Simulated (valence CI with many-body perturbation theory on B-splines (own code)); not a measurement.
# Which ion has this spectrum?

A relativistic CI+MBPT calculation for an atom or ion with 13 electrons gives these levels (eV):

| J | Parity | E | g |
| --- | --- | --- | --- |
| 1/2 | odd | 0.0 | 0.64 |
| 1/2 | even | 198.8 | 2.07 |
| 3/2 | odd | 596.2 | 1.32 |
| 3/2 | even | 759.4 | 1.61 |
| 5/2 | even | 780.6 | 1.33 |
| 3/2 | even | 802.9 | 0.97 |
| 1/2 | even | 815.5 | 1.28 |
| 3/2 | even | 864.5 | 0.83 |
| 5/2 | even | 984.8 | 1.19 |
| 3/2 | odd | 994.2 | 0.86 |
| 3/2 | odd | 1009.3 | 0.92 |
| 5/2 | odd | 1020.4 | 1.01 |
| 1/2 | odd | 1051.2 | 0.41 |
| 3/2 | odd | 1061.1 | 1.27 |

The energies are calculated, and their last digits are not significant.

Problem. Which is it?
A. Pb69+
B. Po71+
C. Tl68+
D. Bi70+

Solution. A. Pb69+, ground level (3s^2 3p1/2) J=1/2.

Timing: the run behind this needed 67 s (wall time) on one thread of Arm Neoverse V1. The host was shared with other jobs.
